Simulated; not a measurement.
Basis sets compared for Mg(CN)2 (MgC2N2). The state is a singlet with charge 0. Geometry PBE0-D4/def2-SVP. The program on 4 threads of AMD EPYC 7B13 on a shared host; times are rough, and most runs start from earlier orbitals.

```csv
atom,x (Å),y (Å),z (Å)
Mg1,0.0042,0.0056,-0.0016
C2,-0.5170,0.9040,1.7456
N3,-0.8204,1.4168,2.7445
C4,0.5194,-0.9008,-1.7465
N5,0.8137,-1.4256,-2.7419
```

Binding counts from free atoms (Mg singlet, C triplet, N quartet) in the same basis, without a counterpoise term.

| level | functions | energy (Eh) | HOMO (eV) | LUMO (eV) | binding per atom (eV) | wall time |
| --- | --- | --- | --- | --- | --- | --- |
| HF/STO-3G | 29 | -379.4460 | -9.80 | 8.35 | 3.29 | 0.15 s |
| HF/6-31G | 49 | -384.1659 | -12.76 | 0.47 | 2.42 | 0.25 s |
| HF/def2-TZVP | 156 | -384.3390 | -12.75 | 0.38 | 2.95 | 0.8 s |
| PBE-D4/def2-SVP | 74 | -385.2321 | -7.90 | -2.48 | 5.03 | 0.5 s |
| PBE-D4/def2-TZVP | 156 | -385.5188 | -8.11 | -2.60 | 5.00 | 0.85 s |
| r2SCAN-D4/def2-TZVP | 156 | -385.7295 | -8.50 | -2.26 | 4.73 | 1.3 s |
| PBE0-D4/def2-SVP | 74 | -385.2461 | -9.70 | -1.78 | 4.77 | 0.6 s |
| PBE0-D4/def2-TZVP (with forces) | 156 | -385.5318 | -9.79 | -1.86 | 4.75 | 1.4 s |

**Question.** Estimate the rows for PBE-D4/def2-TZVPD, r2SCAN-D4/def2-TZVPD, PBE0-D4/def2-TZVPD.

**Answer.** 
```
               level  functions  energy (Eh)  HOMO (eV)  LUMO (eV)  binding per atom (eV)  wall time
   PBE-D4/def2-TZVPD        183    -385.5198      -8.14      -2.64                   5.01      1.1 s
r2SCAN-D4/def2-TZVPD        183    -385.7301      -8.52      -2.29                   4.73        2 s
  PBE0-D4/def2-TZVPD        183    -385.5325      -9.81      -1.89                   4.75      1.4 s
```
